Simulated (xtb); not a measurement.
C₈H₉, charge +1, singlet, at a GFN2-xTB geometry (a state made from the parent by changing its charge).

xtb was given this input:
```
$ xtb mol.xyz --gfn 2 --chrg 1 --alpb hexane --json

# file mol.xyz
17

C     -2.84464279     0.04649701     0.04060644
C     -1.48483725     0.02225562     0.02242319
C     -0.76721335    -1.12416684    -0.46941049
C      0.59476820    -1.13705917    -0.48473511
C      1.33864793    -0.02942992    -0.01831570
C      2.80491693    -0.04042694    -0.03932069
C      0.64740215     1.10710817     0.46627047
C     -0.71265377     1.14338300     0.49109166
H     -3.42911114    -0.79014362    -0.31122033
H     -3.38924429     0.90372228     0.40659655
H     -1.33265729    -1.97290228    -0.82446482
H      1.12585374    -2.00167110    -0.85463579
H      3.21163936    -1.01549099    -0.29212431
H      3.20888197     0.29839456     0.91641367
H      3.16210023     0.68717761    -0.77495889
H      1.22144110     1.95096191     0.82007961
H     -1.23723184     2.01098602     0.86265594
```

Question: What does this run give for the HOMO-LUMO gap, partial charges in atom order, total energy?

Answer: 
- HOMO-LUMO gap = 2.04 eV
- partial charges in atom order = C1 -0.01, C2 0.06, C3 0.01, C4 -0.02, C5 0.10, C6 -0.13, C7 -0.02, C8 0.01, H9 0.13, H10 0.13, H11 0.10, H12 0.10, H13 0.09, H14 0.12, H15 0.13, H16 0.10, H17 0.10
- total energy = -21.2734 Eh
